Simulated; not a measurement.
The input (input.yaml):

```yaml
crystal:
  periodic: [false, false, false]
  atoms:
    - { symbol: B, position_ang: [0.0, 0.0, 0.0] }
    - { symbol: F, position_ang: [0.0, 0.0, 1.67] }
    - { symbol: C, position_ang: [1.3856, 0.0, -0.8] }
    - { symbol: H, position_ang: [1.7152, -1.0462, -0.9702] }
    - { symbol: H, position_ang: [1.2491, 0.508, -1.7774] }
    - { symbol: H, position_ang: [2.1552, 0.5381, -0.2082] }
    - { symbol: H, position_ang: [-1.0305, 0.0, -0.595] }
    - { symbol: S, position_ang: [0.0982, 2.076, 0.6906] }
    - { symbol: H, position_ang: [0.6507, 2.1151, 1.9763] }
    - { symbol: H, position_ang: [0.0504, 1.0663, 1.6601] }
basis:
  gaussian: { orbitals: def2-SVP }
hamiltonian:
  xc: hf
relax:
  f_tol: 0.15
  max_steps: 25
  restrain:
    - { distance: [0, 7], at: 3.09, k: 30.0 }
    - { distance: [9, 1], at: 2.12, k: 30.0 }
    - { distance: [0, 1], at: 1.32, k: 30.0 }
    - { distance: [9, 7], at: 1.4, k: 30.0 }
```

Run as:

```bash
$ dft run input.yaml --threads 1 --pin off --max-ram 2048MiB --backend cpu --events-out ev --progress --plain --runs-dir out
```

Hardware: 1 thread of Arm Neoverse V2 (shared host).

Q: Roughly how long does this run take, and how much memory?

A: 23 s, with a peak of 0.16 GiB, for 11 ionic steps.
